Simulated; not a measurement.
Ru+, configuration [Kr] 4d7 (the NIST ground configuration).

Method: Dirac Kohn-Sham, PBE, spin-unpolarised, spherical densities, point nucleus; open shells fill j = l - 1/2 first; computed with a radial shooting solver on a logarithmic mesh with Libxc functionals.

Energy parts (hartree):
total: -4531.28656
kinetic: 4715.43052
electron-nucleus: -10950.60781
Hartree: 1837.39555
exchange-correlation: -133.50482

Orbitals (lengths in bohr, moments of r in powers of bohr; r(max) is where P^2 peaks; r(90%) holds 90 % of the orbital's charge):
orbital  occ.  eigenvalue (hartree)  r(90%)   <1/r>   r(max)
1s1/2       2             -806.0379  0.0599   45.88  0.02171
2s1/2       2             -116.0897   0.225   10.49   0.1230
2p1/2       2             -107.2856   0.202   10.47  0.09548
2p3/2       4             -102.4741   0.209   9.921  0.09947
3s1/2       2             -20.66296   0.594   3.625   0.3618
3p1/2       2             -17.24783   0.598   3.526   0.3486
3p3/2       4             -16.43152   0.613   3.393   0.3581
3d3/2       4             -10.38837   0.608   3.216   0.2995
3d5/2       6             -10.22935   0.613   3.181   0.3023
4s1/2       2              -3.07422    1.48   1.349   0.9152
4p1/2       2              -2.06056    1.64   1.225   0.9671
4p3/2       4              -1.93680    1.69   1.184   0.9920
4d3/2       4              -0.46653    2.64  0.8319    1.207
4d5/2       3              -0.45436    2.68  0.8205    1.219
5s1/2       0              -0.38514    4.53  0.4172    2.602
5p1/2       0              -0.22987    5.80  0.3240    3.261
5p3/2       0              -0.22217    5.94  0.3150    3.358

The highest occupied level is 4d5/2 at -12.364 eV. Summed over all electrons, <r^2> = 37.71 bohr^2, which gives a Langevin (diamagnetic) susceptibility term of -29.9 x 10^-6 cm^3/mol.

Run time: the run behind this took 0.14 s on one thread (processor not recorded).
